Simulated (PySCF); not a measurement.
The first ionisation energy along the 6p block

All values are computed (PySCF 2.14, energy differences of UHF-based or UKS calculations, no spin-orbit coupling). Values in eV. The last column holds reference values (NIST; (s) semi-empirical, (t) theoretical, else measured). Unmarked ones compare directly (S terms, centres of terms, or small fine structure); those marked * lie between the lowest fine-structure levels and include a spin-orbit shift.

```csv
element,configurations,UHF,MP2 (valence and next inner shell),CCSD(T) (valence and next inner shell),LDA,MP2 (valence),CCSD (valence),reference
"Tl (ANO-RCC-VTZP, spin-free X2C)",[Xe] 4f14 5d10 6s2 6p1 → [Xe] 4f14 5d10 6s2,4.995,5.295,5.321,5.588,5.158,5.203,5.464
"Pb (ANO-RCC-VTZP, spin-free X2C)",[Xe] 4f14 5d10 6s2 6p2 → [Xe] 4f14 5d10 6s2 6p1,6.583,7.018,6.996,7.190,6.840,6.874,7.417 *
"Bi (ANO-RCC-VTZP, spin-free X2C)",[Xe] 4f14 5d10 6s2 6p3 → [Xe] 4f14 5d10 6s2 6p2,8.223,8.772,8.699,8.781,8.572,8.577,7.286 *
"Po (ANO-RCC-VTZP, spin-free X2C)",[Xe] 4f14 5d10 6s2 6p4 → [Xe] 4f14 5d10 6s2 6p3,7.296,8.136,8.231,8.653,7.953,8.074,8.418 *
"At (ANO-RCC-VTZP, spin-free X2C)",[Xe] 4f14 5d10 6s2 6p5 → [Xe] 4f14 5d10 6s2 6p4,9.001,9.949,9.943,10.296,9.752,9.802,9.318 *
"Rn (ANO-RCC-VTZP, spin-free X2C)",[Rn] → [Xe] 4f14 5d10 6s2 6p5,10.790,11.808,11.689,11.972,11.605,11.568,10.748 *
```

For Pb, Bi, Po, At a determinant mixes LS terms or the coupling is close to jj, so these rows are model values.

"Valence" correlates the outer s and p shells and, in groups 3 to 12 and the f block, the outer d or f shell, open or full, or the next shell where the ion has no valence electron left; the wider scheme adds the next inner shell.
